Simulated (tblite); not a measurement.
Calculated harmonic vibrations of the isolated species, GFN2-xTB (tblite), most abundant isotopes, no scaling. Errors from tens to a few hundred cm⁻¹ against measured bands are possible. Modes of hydrogen on silicon can be 10 to 20 % off. One conformer each. Open shells enter through the occupations alone, without spin polarisation, and single modes of such species can be off by tens of per cent. Thermal functions are those of the rigid rotor and harmonic oscillator, without mixing of conformers.

Problem. Order these by their heat capacity Cp at 500 K, highest first (J/(mol K)).
A. `C[CH]CC/C=N/[SiH3]` [radical]
B. `C[CH+][C](C)OC` [radical]
C. `n1(C2CC2)c([SiH3])ccn1`
D. `CCCC/C=N/[SiH2]` [radical]
E. `[Si](C1CC1)(N)CC` [radical]
F. `FC1=CC2=C(C=CS2)S1`
G. `CCN[SiH]NC` [radical]

Solution. C (244.7), A (237.1), E (231.0), D (229.0), G (203.9), B (187.2), F (180.1).

```tsv
SMILES	atoms	mass (u)	symmetry number	modes under 300 cm⁻¹	ZPE (kJ/mol)	S translation (J/(mol K))	S rotation	S vibration	S spin	S	Cp
[SiH3]c1ccnn1C1CC1	19	138.06	1	6	379.3	181.1	129.8	197.5	0.0	508.3	244.7
C[CH]CC/C=N/[SiH3]	19	114.07	1	8	394.5	178.7	127.6	223.4	5.8	535.4	237.1
CC[Si](N)C1CC1	19	114.07	1	8	422.5	178.7	125.3	220.1	5.8	529.8	231.0
CCCC/C=N/[SiH2]	19	114.07	1	8	410.7	178.7	128.6	207.8	5.8	520.8	229.0
CCN[SiH]NC	17	103.07	1	8	373.3	177.4	122.1	187.4	5.8	492.8	203.9
C[CH+][C](C)OC	16	86.07	1	6	354.6	175.2	118.9	145.1	5.8	444.9	187.2
Fc1cc2sccc2s1	12	157.97	1	3	185.4	182.7	130.2	125.0	0.0	437.9	180.1
```

Entropies and Cp are for 500 K and 1 bar.

Time and hardware: 7 timed runs behind this (GFN2-xTB harmonic vibrations; inputs of 12 to 19 atoms) needed 0.29 to 1.1 s of wall time each (median 0.7 s), on one thread of various AMD EPYC, Arm Neoverse and Intel Xeon processors. The hosts were shared with other jobs, which can slow a run.
